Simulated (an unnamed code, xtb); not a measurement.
One start relaxed at several levels (xtb for GFN2-xTB, else the unnamed code in def2-TZVP; the unnamed code runs restricted): Ge2H10Si2 (intended: SMILES [SiH3][GeH]([SiH3])[GeH3]), bond Si1-Ge2 stretched by 0.9 A.

```xyz
14

Si    -2.3947     0.7931     1.2427
Ge    -0.0673    -0.6813    -0.4074
Si     1.6339    -1.2689     1.0430
Ge     0.7925     0.8155    -2.0632
H     -2.9183    -0.1204     2.2690
H     -3.4753     1.1786     0.3233
H     -1.8441     1.9944     1.8874
H     -0.6339    -1.9509    -1.0925
H      1.1067    -2.1805     2.0690
H      2.7074    -1.9352     0.2911
H      2.1619    -0.0564     1.6858
H      1.3551     2.0790    -1.3639
H     -0.3484     1.2213    -3.0305
H      1.9245     0.1114    -2.8537
```
Charge 0, spin multiplicity 1.

Bonds are judged by distance (1.2 times the sum of covalent radii, 1.32 for bridging hydrogen, 1.5 where pieces are held stiffly; atoms across a flat four-ring of two O, N, S or halogen bridges, and doubly bridged s-block atoms, are not joined).

```
level         first stationary point  lowering from it (kcal/mol)  final structure  point group  Ge–Ge bonds (Å)  Ge–Si bonds (Å)  Ge–H bonds (Å)  lowest mode (cm⁻¹)  rough cost (core-s, shared machine)
------------  ----------------------  ---------------------------  ---------------  -----------  ---------------  ---------------  --------------  ------------------  -----------------------------------
GFN2-xTB                     minimum                          0.0       same bonds           Cs            2.406            2.359  1.506 to 1.534                  33                                    -
PBE                          minimum                          0.0       same bonds           Cs            2.445            2.394  1.548 to 1.555                  62                                  700
B3LYP (VWN5)                 minimum                          0.0       same bonds           Cs            2.453            2.400  1.541 to 1.548                  62                                 1000
```
